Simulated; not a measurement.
These are the eigenvalues of the occupied orbitals of an atom or ion with whole-number occupations (Ry). Calculated with a radial shooting solver on a logarithmic mesh with Libxc functionals: scalar-relativistic Kohn-Sham, exchange-only LDA, spin-polarised, spherical densities, point nucleus.

1s up: -9133.245
1s down: -9133.184
2s up: -2012.703
2s down: -2010.911
2p up: -1729.468
2p down: -1727.898
3s up: -753.3169
3s down: -751.1093
3p up: -673.1526
3p down: -671.0178
3d up: -612.4527
3d down: -609.8442

Which element is it, and in what charge state? The configuration may be excited. Open shells, if any, are filled with parallel spins first.

Answer. Z = 93, neptunium, charge +69: Np69+ in [Ar] 3d6. The list shows which subshells hold electrons but not how many an open one holds; the 1s level, -4566.6 hartree, gives Z - s = 95.6 by -(Z - s)^2/2, which with screening and relativity narrows Z to a few neighbours, and the depths of the outer levels then fix element, charge and occupations together.

Cost: the calculation behind this took 0.14 s of wall time on one thread (processor not recorded).
